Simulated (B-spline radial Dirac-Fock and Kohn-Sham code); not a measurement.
Energy-loss ionisation edge M4 of No

System: the free nobelium atom, configuration 1s2 2s2 2p6 3s2 3p6 3d10 4s2 4p6 4d10 4f14 5s2 5p6 5d10 5f14 6s2 6p6 7s2. Method: the first Born approximation with generalised oscillator strengths from a Dirac-Hartree-Slater potential (longitudinal and transverse terms; continuum final states only, so no white lines or fine structure). Computed with a radial atomic solver. The edge is taken at 5036.8 eV (orbital energy of the model).

Input file task.json (cfg lists n, l and occupation; rrms is the nuclear radius in fm):

```json
{"items": [{
  "Z": 102,
  "q": 0,
  "cfg": [[1, 0, 2], [2, 0, 2], [2, 1, 6], [3, 0, 2], [3, 1, 6], [3, 2, 10], [4, 0, 2], [4, 1, 6], [4, 2, 10], [4, 3, 14], [5, 0, 2], [5, 1, 6], [5, 2, 10], [5, 3, 14], [6, 0, 2], [6, 1, 6], [7, 0, 2]],
  "A": 259,
  "rrms": 5.8989,
  "do": "eels",
  "beams": [[60, 20], [80, 10], [80, 50], [80, 100], [100, 5], [100, 10], [120, 5], [200, 5], [200, 20], [300, 5], [300, 10], [300, 20], [300, 50], [300, 100]]
}]}
```

Run with: `python xray2_run.py task.json out`

Partial cross sections σ(β, Δ) in barn, integrated over a window Δ above the edge and up to the collection semi-angle β, for parallel illumination:

```
E₀ (kV)  β (mrad)  Δ = 25 eV  Δ = 50 eV  Δ = 100 eV  Δ = 200 eV  Δ = 300 eV
     60        20      0.537       1.60        3.86        8.11        12.0
     80        10      0.197      0.587        1.42        2.98        4.38
     80        50       2.78       8.24        19.9        42.3        62.8
     80       100       5.31       15.6        37.6        80.2         120
    100         5     0.0652      0.195       0.470       0.986        1.45
    100        10      0.251      0.748        1.81        3.80        5.59
    120         5          ?          ?           ?           ?           ?
    200         5      0.146      0.436        1.05        2.21        3.25
    200        20       1.47       4.39        10.6        22.5        33.3
    300         5      0.248      0.744        1.80        3.78        5.56
    300        10      0.817       2.45        5.93        12.5        18.5
    300        20       1.86       5.56        13.5        28.7        42.6
    300        50       3.50       10.3        25.1        53.5        80.1
    300       100       4.40       12.7        30.6        65.5        98.5
```

Task: Give the row for 120 kV and 5 mrad.

Result: 0.0801 b for 25 eV, 0.239 b for 50 eV, 0.579 b for 100 eV, 1.21 b for 200 eV, 1.79 b for 300 eV.
